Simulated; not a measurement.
Values are calculated unless marked as measured or tabulated.
Ionisation of Sg6+, [Rn] 5f14, to Sg7+, [Rn] 5f13, under several functionals. Scalar-relativistic Kohn-Sham, spin-unpolarised, spherical densities, point nucleus; a radial shooting solver on a logarithmic mesh with Libxc functionals.

[
 {"functional": "BP86", "E(Sg6+) (hartree)": "-40530.7820", "Exc (hartree)": "-616.5687", "IE (eV)": "109.94", "-e(HOMO) (eV)": "99.039", "<r> HOMO (bohr)": "0.8496", "IE error (eV)": "+0.9"},
 {"functional": "exchange-only B88", "E(Sg6+) (hartree)": "-40523.1344", "Exc (hartree)": "-608.8729", "IE (eV)": "108.20", "-e(HOMO) (eV)": "97.319", "<r> HOMO (bohr)": "0.8506", "IE error (eV)": "-0.8"},
 {"functional": "revPBE", "E(Sg6+) (hartree)": "-40528.1159", "Exc (hartree)": "-613.9641", "IE (eV)": "109.81", "-e(HOMO) (eV)": "98.906", "<r> HOMO (bohr)": "0.8495", "IE error (eV)": "+0.8"},
 {"functional": "Wu-Cohen GGA", "E(Sg6+) (hartree)": "-40524.8251", "Exc (hartree)": "-610.6756", "IE (eV)": "109.89", "-e(HOMO) (eV)": "98.988", "<r> HOMO (bohr)": "0.8498", "IE error (eV)": "+0.9"},
 {"functional": "AM05", "E(Sg6+) (hartree)": "-40509.1318", "Exc (hartree)": "-595.3187", "IE (eV)": "109.92", "-e(HOMO) (eV)": "99.015", "<r> HOMO (bohr)": "0.8498", "IE error (eV)": "+0.9"},
 {"functional": "B86b exchange with PBE correlation", "E(Sg6+) (hartree)": "-40529.5390", "Exc (hartree)": "-615.3434", "IE (eV)": "109.88", "-e(HOMO) (eV)": "98.980", "<r> HOMO (bohr)": "0.8495", "IE error (eV)": "+0.9"}
]

NIST Atomic Spectra Database: 109 eV (theoretical). Closest: exchange-only B88. The Delta-SCF values span 1.74 eV, the total energies 21.65 hartree. The highest occupied level is 5f. Spin polarisation and multiplet splitting are left out, so open shells lie too high by an amount that depends on their filling. Spin-orbit splitting is averaged out at the scalar-relativistic level.

Beside tabulated values, note that spin-unpolarised runs miss the spin-polarisation part of the exchange energy of open shells, and scalar-relativistic runs lack spin-orbit coupling.

Timing: 12 timed runs behind this needed 0.14 to 0.24 s of wall time each (median 0.15 s), on one thread (processor not recorded).
